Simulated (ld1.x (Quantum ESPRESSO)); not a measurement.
# Pseudopotential generation for francium: PAW, Wu–Cohen, scalar-relativistic.

ld1.x (Quantum ESPRESSO) 7.5 input, shortened:

```
&input
   title='Fr', zed=87., rel=1, dft='WC', iswitch=3,
   config='[Rn] 6d0 7s0 7p0'
 /
 &inputp
   pseudotype=3, lpaw=.true., tm=.true., lloc=-1, rcloc=3.70,
   nlcc=.true., new_core_ps=.true., rcore=3.55,
   which_augfun='PSQ', rmatch_augfun_nc=.true.
 /
6
7S  1  0   0.00   0.00  2.50  3.50  0.0
7S  1  0   0.00   1.10  2.50  3.50  0.0
6P  2  1   6.00   0.00  3.35  4.10  0.0
7P  3  1   0.00   0.00  3.35  4.10  0.0
6D  3  2   0.00   0.00  3.80  4.75  0.0
6D  3  2   0.00   0.20  3.80  4.75  0.0
 &test
   configts(1)='6p6 6d0 7s0 7p0'
 /
```

All-electron outer shells of the reference configuration (Wu–Cohen, scalar-relativistic, ld1.x):

```csv
shell,level (eV),outermost node (bohr),outermost maximum (bohr)
6s,-33.81,0.88,1.58
6p,-17.45,1.01,1.93
7s,-5.84,2.10,4.14
6d,-3.99,1.28,3.19
7p,-3.28,2.70,5.52
```

Question: Does the generator finish with these settings?

Answer: Yes, a potential is produced.

Question: Is the overlap operator S = 1 + Σ q|β⟩⟨β| positive definite (Bessel basis up to 400 Ry)?

Answer: No: its lowest eigenvalue is -0.107, in the p channel, so the generalised eigenproblem breaks down once the basis is large enough.

Its largest configuration-test error is +0.9 meV (6p6 6d0 7s0 7p1). Test run stopped at test 4 of 6 (negative rho), 2 before it not solved. Not counted: 6p6 6d0 7s1 7p0 (solver errors, printed error -223 eV); 6p6 6d0 7s0.5 7p0 (solver errors, printed error -508 meV).

The ghost test of this file was not conclusive. Its overlap operator is not positive definite in a basis up to 400 Ry (lowest eigenvalue s -0.02, p -0.11, d -0.02), so the file is unfit for use: the generalised eigenproblem breaks down once the basis is large enough, and its test numbers describe a broken file.

The run behind this needed 2.1 s of wall time on one thread (processor not recorded).
